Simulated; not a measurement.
Input file:

```yaml
crystal:
  periodic: [false, false, false]
  atoms:
    - { symbol: B, position_ang: [0.2833, -1.5138, -0.029] }
    - { symbol: O, position_ang: [0.475, -0.2632, -1.2276] }
    - { symbol: F, position_ang: [-0.8817, -2.0917, -0.1673] }
    - { symbol: F, position_ang: [1.3946, -2.2036, 0.0685] }
    - { symbol: H, position_ang: [-0.3031, 0.5101, 1.0974] }
    - { symbol: F, position_ang: [0.1663, -0.5744, 1.3573] }
    - { symbol: H, position_ang: [-0.1047, 0.7496, -0.6972] }
    - { symbol: "N", position_ang: [-0.6351, 1.5015, 0.2714] }
    - { symbol: H, position_ang: [1.4202, -0.1084, -1.2906] }
    - { symbol: H, position_ang: [-1.6309, 1.6094, 0.1751] }
    - { symbol: H, position_ang: [-0.1839, 2.3844, 0.442] }
magnetization:
  spin_polarized: true
basis:
  gaussian: { orbitals: "6-31G" }
hamiltonian:
  xc: pbe
  dispersion: d4
md:
  timestep: 0.5
  n_steps: 150
  ensemble: nve
  temperature: 100.0
  initial_velocities: maxwell_boltzmann
  seed: 611806
```

Run as:

```bash
$ dft run input.yaml --threads 1 --pin off --max-ram 2048MiB --backend cpu --events-out ev --progress --plain --runs-dir out
```

Hardware: 1 thread of Arm Neoverse V2, with other jobs on the host.

Problem. Roughly how long does this run take, and how much memory?

Solution. 9 min, with a peak of 0.14 GiB, for 151 ionic steps.
